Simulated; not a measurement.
Geometry optimisation, DFT PBE, scalar-relativistic, plane waves, PAW.

The input (input.yaml):

```yaml
crystal:
  lattice:
    - [7.573114, 0.0, 0.0]
    - [3.786557, 6.558509, 0.0]
    - [0.0, 0.0, 16.676426]
  atoms:
    - { symbol: H, position: [0.1111111, 0.11111111, 0.05996489] }
    - { symbol: H, position: [0.44444442, 0.11111111, 0.05996489] }
    - { symbol: H, position: [0.77777774, 0.11111111, 0.05996489] }
    - { symbol: H, position: [0.1111111, 0.44444443, 0.05996489] }
    - { symbol: H, position: [0.44444442, 0.44444443, 0.05996489] }
    - { symbol: H, position: [0.77777774, 0.44444443, 0.05996489] }
    - { symbol: H, position: [0.1111111, 0.77777775, 0.05996489] }
    - { symbol: H, position: [0.44444442, 0.77777775, 0.05996489] }
    - { symbol: H, position: [0.77777773, 0.77777775, 0.05996489] }
    - { symbol: C, position: [0.1111111, 0.11111111, 0.12592626] }
    - { symbol: C, position: [0.44444442, 0.11111111, 0.12592626] }
    - { symbol: C, position: [0.77777774, 0.11111111, 0.12592626] }
    - { symbol: C, position: [0.1111111, 0.44444443, 0.12592626] }
    - { symbol: C, position: [0.44444442, 0.44444443, 0.12592626] }
    - { symbol: C, position: [0.77777774, 0.44444443, 0.12592626] }
    - { symbol: C, position: [0.1111111, 0.77777775, 0.12592626] }
    - { symbol: C, position: [0.44444442, 0.77777775, 0.12592626] }
    - { symbol: C, position: [0.77777773, 0.77777775, 0.12592626] }
    - { symbol: C, position: [-0.11111111, 0.22222221, 0.15682528] }
    - { symbol: C, position: [0.22222221, 0.22222221, 0.15682528] }
    - { symbol: C, position: [0.55555553, 0.22222221, 0.15682528] }
    - { symbol: C, position: [-0.11111111, 0.55555554, 0.15682528] }
    - { symbol: C, position: [0.22222221, 0.55555554, 0.15682528] }
    - { symbol: C, position: [0.55555552, 0.55555554, 0.15682528] }
    - { symbol: C, position: [-0.11111111, 0.88888886, 0.15682528] }
    - { symbol: C, position: [0.2222222, 0.88888886, 0.15682528] }
    - { symbol: C, position: [0.55555552, 0.88888886, 0.15682528] }
    - { symbol: C, position: [-0.11111111, 0.22222221, 0.24952232] }
    - { symbol: C, position: [0.22222221, 0.22222221, 0.24952232] }
    - { symbol: C, position: [0.55555553, 0.22222221, 0.24952232] }
    - { symbol: C, position: [-0.11111111, 0.55555554, 0.24952232] }
    - { symbol: C, position: [0.22222221, 0.55555554, 0.24952232] }
    - { symbol: C, position: [0.55555552, 0.55555554, 0.24952232] }
    - { symbol: C, position: [-0.11111111, 0.88888886, 0.24952232] }
    - { symbol: C, position: [0.2222222, 0.88888886, 0.24952232] }
    - { symbol: C, position: [0.55555552, 0.88888886, 0.24952232] }
    - { symbol: C, position: [0.0, 0.0, 0.28042133] }
    - { symbol: C, position: [0.33333332, 0.0, 0.28042133] }
    - { symbol: C, position: [0.66666663, 0.0, 0.28042133] }
    - { symbol: C, position: [0.0, 0.33333332, 0.28042133] }
    - { symbol: C, position: [0.33333331, 0.33333332, 0.28042133] }
    - { symbol: C, position: [0.66666663, 0.33333332, 0.28042133] }
    - { symbol: C, position: [-1.0e-08, 0.66666664, 0.28042133] }
    - { symbol: C, position: [0.33333331, 0.66666664, 0.28042133] }
    - { symbol: C, position: [0.66666663, 0.66666664, 0.28042133] }
    - { symbol: B, position: [0.37037035, 0.25925925, 0.37336691], spin: 1.0 }
    - { symbol: F, position: [0.1111111, 0.11111111, 0.26183222] }
    - { symbol: F, position: [0.17110617, 0.37077535, 0.39714298] }
    - { symbol: F, position: [0.45811388, 0.05999542, 0.39714298] }
magnetization:
  spin_polarized: true
basis:
  ecutwfc: 420.0
kpoints:
  mp_grid: { grid: [2, 2, 1] }
hamiltonian:
  xc: pbe
  pseudopotentials: { kind: paw, paw: { folder: soft_1 } }
scf:
  occupations: { method: gaussian, width: 0.02 }
  lower_state_search: "off"
relax:
  f_tol: 0.03
  max_steps: 60
  adjacent_minimum: "off"
  constraints:
    - { sites: [0, 1, 2, 3, 4, 5, 6, 7, 8, 9, 10, 11, 12, 13, 14, 15, 16, 17, 18, 19, 20, 21, 22, 23, 24, 25, 26] }
```

Run as:

```bash
$ dft run input.yaml --threads 4 --pin off --max-ram 10240MiB --backend cpu --events-out ev --progress --plain --runs-dir out
```

Where does it end, and by what steps?

The run converged. Limits of this set-up: coarse k mesh, thin slab, slab without dipole correction, no dispersion correction for a molecule that may bind weakly, a typed lattice constant that wasn't relaxed here. After 22 steps the energy has fallen by 26.949 eV; F47 moved furthest, 3.12 Å. The start is strongly strained (largest force component 11 eV/Å), so its close contacts needn't be bonds. Parted: C28–C37 (1.55 → 3.14 Å), C28–F47 (1.47 → 3.23 Å), C29–F47 (1.47 → 4.38 Å), C35–C37 (1.55 → 3.14 Å), C35–F47 (1.47 → 3.23 Å), C38–F47 (1.49 → 3.78 Å). Joined: C37–C39 (2.52 → 1.54 Å), C37–C43 (2.52 → 1.54 Å).

```json
{"step": "0", "energy less start (eV)": "0.0000", "largest force component (eV/Å)": "11.335", "accepted": "yes"}
{"step": "1", "energy less start (eV)": "-6.3473", "largest force component (eV/Å)": "6.357", "accepted": "yes"}
{"step": "2", "energy less start (eV)": "-9.3724", "largest force component (eV/Å)": "2.295", "accepted": "yes"}
{"step": "3", "energy less start (eV)": "-10.2533", "largest force component (eV/Å)": "3.227", "accepted": "yes"}
{"step": "4", "energy less start (eV)": "-12.1956", "largest force component (eV/Å)": "4.753", "accepted": "yes"}
{"step": "5", "energy less start (eV)": "-14.3691", "largest force component (eV/Å)": "5.221", "accepted": "yes"}
{"step": "6", "energy less start (eV)": "-16.9118", "largest force component (eV/Å)": "4.778", "accepted": "yes"}
{"step": "7", "energy less start (eV)": "-19.3954", "largest force component (eV/Å)": "4.299", "accepted": "yes"}
{"step": "8", "energy less start (eV)": "-20.8099", "largest force component (eV/Å)": "3.555", "accepted": "yes"}
{"step": "9", "energy less start (eV)": "-21.8671", "largest force component (eV/Å)": "3.104", "accepted": "yes"}
{"step": "10", "energy less start (eV)": "-22.8504", "largest force component (eV/Å)": "2.440", "accepted": "yes"}
{"step": "11", "energy less start (eV)": "-23.7963", "largest force component (eV/Å)": "1.975", "accepted": "yes"}
{"step": "12", "energy less start (eV)": "-24.7537", "largest force component (eV/Å)": "2.140", "accepted": "yes"}
{"step": "13", "energy less start (eV)": "-25.5543", "largest force component (eV/Å)": "1.927", "accepted": "yes"}
{"step": "14", "energy less start (eV)": "-26.0841", "largest force component (eV/Å)": "1.594", "accepted": "yes"}
{"step": "15", "energy less start (eV)": "-26.4767", "largest force component (eV/Å)": "0.999", "accepted": "yes"}
{"step": "16", "energy less start (eV)": "-26.7356", "largest force component (eV/Å)": "0.657", "accepted": "yes"}
{"step": "17", "energy less start (eV)": "-26.8772", "largest force component (eV/Å)": "0.365", "accepted": "yes"}
{"step": "18", "energy less start (eV)": "-26.9367", "largest force component (eV/Å)": "0.234", "accepted": "yes"}
{"step": "19", "energy less start (eV)": "-26.9480", "largest force component (eV/Å)": "0.117", "accepted": "yes"}
{"step": "20", "energy less start (eV)": "-26.9484", "largest force component (eV/Å)": "0.066", "accepted": "yes"}
{"step": "21", "energy less start (eV)": "-26.9481", "largest force component (eV/Å)": "0.078", "accepted": "no"}
{"step": "22", "energy less start (eV)": "-26.9487", "largest force component (eV/Å)": "0.018", "accepted": "yes"}
```

```xyz
49
Lattice="7.5731 0.0000 0.0000 3.7866 6.5585 0.0000 0.0000 0.0000 16.6764" Properties=species:S:1:pos:R:3
H 1.262 0.729 1.000
H 3.787 0.729 1.000
H 6.311 0.729 1.000
H 2.524 2.915 1.000
H 5.049 2.915 1.000
H 7.573 2.915 1.000
H 3.787 5.101 1.000
H 6.311 5.101 1.000
H 8.835 5.101 1.000
C 1.262 0.729 2.100
C 3.787 0.729 2.100
C 6.311 0.729 2.100
C 2.524 2.915 2.100
C 5.049 2.915 2.100
C 7.573 2.915 2.100
C 3.787 5.101 2.100
C 6.311 5.101 2.100
C 8.835 5.101 2.100
C 0.000 1.457 2.615
C 2.524 1.457 2.615
C 5.049 1.457 2.615
C 1.262 3.644 2.615
C 3.787 3.644 2.615
C 6.311 3.644 2.615
C 2.524 5.830 2.615
C 5.049 5.830 2.615
C 7.573 5.830 2.615
C 0.005 1.638 4.122
C 2.515 1.454 4.182
C 5.082 1.444 4.216
C 1.247 3.656 4.291
C 3.790 3.681 4.218
C 6.309 3.645 4.433
C 2.457 5.792 4.035
C 5.205 5.749 4.125
C 7.574 5.813 4.292
C -1.405 -0.810 5.491
C 2.516 -0.013 4.552
C 5.090 -0.076 4.671
C 1.244 2.190 4.553
C 3.799 2.194 4.744
C 6.347 2.175 4.576
C 2.478 4.447 4.672
C 5.055 4.413 4.578
C 7.564 4.373 4.642
B 3.732 2.155 6.343
F -0.683 -0.395 6.538
F 3.116 3.098 7.051
F 4.268 1.167 7.054
```

Whether the end is a true minimum wasn't checked by a vibrational analysis.

Run time: 7.9 min on 4 threads of Arm Neoverse V2, on a shared host, peak memory 3.6 GiB.
